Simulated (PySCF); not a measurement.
From one molecule to another.

First species: C3H9Cl3Si2.
InChI=1S/C3H9Cl3Si2/c1-7(2,4)8(3,5)6/h1-3H3

Second species: C10H9F.
SMILES: `Cc1ccc2c(c1)C(F)=CC2`

Levels: PBE0/pcSseg-1 for dipole moment, HOMO energy, LUMO energy and HOMO–LUMO gap; GFN2-xTB for rotational constant A and rotational constant C. Geometries: GFN2-xTB. All species are isolated and taken at one optimised geometry, non-relativistic unless stated. Electronic properties by PySCF.

Dipoles, sizes and rotational constants follow the conformer. The torsions of the flexible species, by atom-mapped SMILES:
- `[CH3:1][Si:2]([CH3:3])([Cl:4])[Si:5]([CH3:6])([Cl:7])[Cl:8]`: C1–Si2–Si5–C6 91°

Values for the first species:

```
Dipole moment         : 1.40 D
HOMO energy           : -7.97 eV
LUMO energy           : -0.55 eV
HOMO–LUMO gap         : 7.42 eV
Rotational constant A : 1.040 GHz
Rotational constant C : 0.534 GHz
```

(1) Estimate the same properties for the second species, and the change in each.

## Answers

(1) 
| property | first | second | second less first |
| --- | --- | --- | --- |
| dipole moment | 1.40 D | 1.78 D | +0.38 D |
| HOMO energy | -7.97 eV | -6.41 eV | +1.56 eV |
| LUMO energy | -0.55 eV | -0.80 eV | -0.25 eV |
| HOMO–LUMO gap | 7.42 eV | 5.61 eV | -1.81 eV |
| rotational constant A | 1.040 GHz | 2.071 GHz | +1.031 GHz |
| rotational constant C | 0.534 GHz | 0.630 GHz | +0.096 GHz |

On the first: The dipole matches unit charges of opposite sign 0.29 Å apart (1 e·Å = 4.8032 D). A dipole of 1.40 D is allowed in C1, and pure rotational transitions are dipole-allowed.

On the second: The dipole equals about 5.9 × 10⁻³⁰ C·m (1 D = 3.33564 × 10⁻³⁰ C·m).

Run times: of two timed runs behind this (PBE0/pcSseg-1 NMR shielding; inputs of 17 to 20 atoms), the shorter took 35 s of wall time and the longer 43 s, on one thread (processor not recorded).
